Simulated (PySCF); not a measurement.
C4H6ClF, SMILES C[C@@H](F)/C=C\Cl. Heavy atoms are numbered as in [CH3:1][C@@H:2]([F:3])/[CH:4]=[CH:5]\[Cl:6]. Hydrogens are named by the atom that carries them.

Coordinates come from a PBE0-D3(BJ)/def2-SVP optimisation. The structure was generated by enumeration; whether it is a known compound was not checked. One conformer was computed; it need not be the lowest.

Calculation: PBE/def2-TZVP (PySCF).

ESP charges are fitted to the potential on shells at 1.4 to 2.0 van der Waals radii. Atomic charges (e), one atom of each kind:

```json
[
 {"atom": "C1 (CH3)", "Löwdin": "-0.29", "meta-Löwdin": "-0.36", "Mulliken": "-0.35", "ESP fit": "-0.58", "IAO": "-0.44"},
 {"atom": "C2 (CH)", "Löwdin": "-0.39", "meta-Löwdin": "0.20", "Mulliken": "0.15", "ESP fit": "0.53", "IAO": "0.17"},
 {"atom": "F3", "Löwdin": "0.13", "meta-Löwdin": "-0.31", "Mulliken": "-0.20", "ESP fit": "-0.29", "IAO": "-0.32"},
 {"atom": "C4 (CH)", "Löwdin": "-0.19", "meta-Löwdin": "-0.14", "Mulliken": "-0.17", "ESP fit": "-0.29", "IAO": "-0.17"},
 {"atom": "C5 (CH)", "Löwdin": "-0.47", "meta-Löwdin": "-0.13", "Mulliken": "-0.07", "ESP fit": "-0.20", "IAO": "-0.18"},
 {"atom": "Cl6", "Löwdin": "0.38", "meta-Löwdin": "-0.04", "Mulliken": "-0.09", "ESP fit": "-0.05", "IAO": "-0.02"},
 {"atom": "H on C1", "Löwdin": "0.13", "meta-Löwdin": "0.12", "Mulliken": "0.11", "ESP fit": "0.17", "IAO": "0.15"},
 {"atom": "H on C2", "Löwdin": "0.14", "meta-Löwdin": "0.12", "Mulliken": "0.08", "ESP fit": "0.02", "IAO": "0.15"},
 {"atom": "H on C4", "Löwdin": "0.16", "meta-Löwdin": "0.14", "Mulliken": "0.13", "ESP fit": "0.18", "IAO": "0.17"},
 {"atom": "H on C5", "Löwdin": "0.13", "meta-Löwdin": "0.14", "Mulliken": "0.14", "ESP fit": "0.20", "IAO": "0.17"}
]
```

Computed Mayer and Wiberg (Löwdin basis) orders of the bonds:
```json
[
 {"bond": "C1–C2", "Mayer": "0.99", "Wiberg": "1.27"},
 {"bond": "C2–F3", "Mayer": "1.05", "Wiberg": "1.63"},
 {"bond": "C2–C4", "Mayer": "1.01", "Wiberg": "1.19"},
 {"bond": "C4–C5", "Mayer": "1.88", "Wiberg": "2.10"},
 {"bond": "C5–Cl6", "Mayer": "1.12", "Wiberg": "1.73"}
]
```
